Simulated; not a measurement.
Results of a calculation; reference values are marked as such.
Species: Dy0.25+. Configuration: [Xe] 4f10.75 6s1 (fractional occupations, a model configuration).

Code: a radial shooting solver on a logarithmic mesh with Libxc functionals. Model: scalar-relativistic Kohn-Sham, r2SCAN, spin-unpolarised, spherical densities, finite nucleus; meta-GGA in the generalised Kohn-Sham scheme; Fermi nuclear charge, rms radius 5.2218 fm.

Energy parts (hartree):
total: -12157.2988
kinetic: 13114.4069
electron-nucleus: -29756.4195
Hartree: 4748.3292
exchange-correlation: -263.6153

Orbitals (lengths in bohr, moments of r in powers of bohr; <r^-3> diverges for s and p1/2; r(max) is where P^2 peaks):
| orbital | occ. | eigenvalue (hartree) | r(max) | <r^2> | <r^4> | <r^-3> |
|---|---|---|---|---|---|---|
| 1s | 2 | -1974.435 | 0.01338 | 0.0006096 | 9.930e-07 | - |
| 2s | 2 | -329.5264 | 0.07600 | 0.009518 | 0.0001560 | - |
| 2p | 6 | -292.2579 | 0.06169 | 0.007710 | 0.0001177 | 12810 |
| 3s | 2 | -73.56141 | 0.2152 | 0.06268 | 0.005931 | - |
| 3p | 6 | -62.06108 | 0.2115 | 0.06301 | 0.006252 | 2735 |
| 3d | 10 | -47.26818 | 0.1731 | 0.05283 | 0.004963 | 364.6 |
| 4s | 2 | -14.61452 | 0.4943 | 0.3174 | 0.1465 | - |
| 4p | 6 | -10.81263 | 0.5161 | 0.3592 | 0.1933 | 606.2 |
| 4d | 10 | -5.61370 | 0.5350 | 0.4335 | 0.3083 | 67.83 |
| 4f | 10.75 | -0.01439 | 0.5420 | 1.703 | 51.02 | 8.475 |
| 5s | 2 | -1.78946 | 1.166 | 1.957 | 5.769 | - |
| 5p | 6 | -0.92077 | 1.335 | 2.810 | 12.70 | 72.75 |
| 6s | 1 | -0.15121 | 3.688 | 21.70 | 747.1 | - |

The highest occupied level is 4f at -0.391 eV. Summed over all electrons, <r^2> = 69.00 bohr^2, which gives a Langevin (diamagnetic) susceptibility term of -54.6 x 10^-6 cm^3/mol. The electron density at the nucleus is 7.773e+05 e/bohr^3 (large components only).

The calculation behind this took 0.34 s (wall time) on one thread (processor not recorded).
